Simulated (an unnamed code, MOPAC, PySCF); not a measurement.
Isomers of CH5InO: 1 is [CH3][InH][OH], 2 is C[O][InH2]; one conformer of each (the lowest of an xTB search), B3LYP-D3(BJ)/def2-TZVP minima.
Isomer 1 (charge 0, multiplicity 1):
```
atom    x (Å)    y (Å)    z (Å)
----  -------  -------  -------
C     -1.3976  -0.1161   0.2414
In     0.5865   0.5328  -0.2840
O      1.8951  -0.9535   0.0933
H     -1.8220   0.5407   0.9998
H     -1.3357  -1.1311   0.6285
H     -2.0451  -0.0970  -0.6347
H      1.3107   1.9599  -0.9259
H      2.8081  -0.7358  -0.1184
```
Isomer 2 (charge 0, multiplicity 1):
```json
[
 {"atom": "C", "x (Å)": "-1.2756", "y (Å)": "-0.2393", "z (Å)": "0.1008"},
 {"atom": "O", "x (Å)": "-0.0223", "y (Å)": "-0.7792", "z (Å)": "-0.2472"},
 {"atom": "In", "x (Å)": "1.7055", "y (Å)": "0.2280", "z (Å)": "-0.1643"},
 {"atom": "H", "x (Å)": "-1.7245", "y (Å)": "-0.8211", "z (Å)": "0.9144"},
 {"atom": "H", "x (Å)": "-1.2260", "y (Å)": "0.8082", "z (Å)": "0.4304"},
 {"atom": "H", "x (Å)": "-1.9572", "y (Å)": "-0.2843", "z (Å)": "-0.7567"},
 {"atom": "H", "x (Å)": "3.0108", "y (Å)": "-0.7542", "z (Å)": "-0.6614"},
 {"atom": "H", "x (Å)": "1.4892", "y (Å)": "1.8420", "z (Å)": "0.3841"}
]
```

No zero-point or thermal terms.

Correlated levels freeze the cores. Filled d and f shells under p-block atoms count as core. CBS(a, b) extrapolates the correlation energy as X⁻³ and adds the Hartree–Fock energy of set b. Rows in 3-21G carry no dispersion term and start afresh at each structure; the Pople sets are all-electron and without relativity. The state reached by PM7 isn't checked; PM7 holds dispersion and hydrogen-bond terms.

Programs: the unnamed code with Gaussian orbitals; MOPAC for PM7 (differences of heats of formation); PySCF for 3-21G rows, the dispersion terms.  In def2 rows elements past Kr take small-core potentials, without spin–orbit coupling.

| level | electronic energy of isomer 2 less that of isomer 1 (eV) |
|---|---|
| PM7 | 0.943 |
| revPBE-D3(BJ)/def2-TZVPP | 0.874 |
| r2SCAN/def2-TZVPP | 0.874 |
| B3LYP/3-21G | ___ |
| CAM-B3LYP/def2-TZVPP | 0.817 |
| wB97X-V/def2-TZVPP | 0.828 |
| B2PLYP-D3(BJ)/def2-TZVPP | 0.889 |
| SCS-MP2/def2-QZVPP | 0.944 |
| MP2/CBS(def2-TZVPP, def2-QZVPP) + ΔCCSD(T)/def2-TZVPP | 0.954 |

Question: Complete the blanks.

Answer: 
- B3LYP/3-21G, electronic energy of isomer 2 less that of isomer 1 (eV): 0.625
